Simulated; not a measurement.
Values are calculated unless marked as measured or tabulated.
Pu+, 93 electrons, occupied as [Rn] 5f6.5 6d0.5 (fractional occupations, a model configuration). Level of theory: scalar-relativistic Kohn-Sham, PBE, spin-polarised, spherical densities, point nucleus; open shells are filled with parallel spins first (spin-orbit coupling, left out, can overturn this in heavy ions) (a radial shooting solver on a logarithmic mesh with Libxc functionals).

Normalised radial functions P(r) = r R(r), r in bohr:

r         6s down
0.001615   0.0927
0.002589   0.1153
0.004184   0.1311
0.006707   0.1237
0.01075    0.0704
0.01724   -0.0432
0.02786   -0.1737
0.04466   -0.1595
0.07161    0.1110
0.1148     0.2614
0.1855    -0.2054
0.2974    -0.2450
0.4768     0.5227
0.7645    -0.0659
1.235     -1.0010
1.981     -0.5832
3.175     -0.0955
5.091     -0.0034
8.227     0.0000

6s down: eigenvalue -50.293 eV, 5 radial nodes at r = 0.0148, 0.0611, 0.157, 0.345, 0.746 bohr, <r> = 1.43 bohr, 90 % of the charge inside 2.04 bohr.

Time and hardware: the calculation behind this needed 0.51 s of wall time on one thread (processor not recorded).
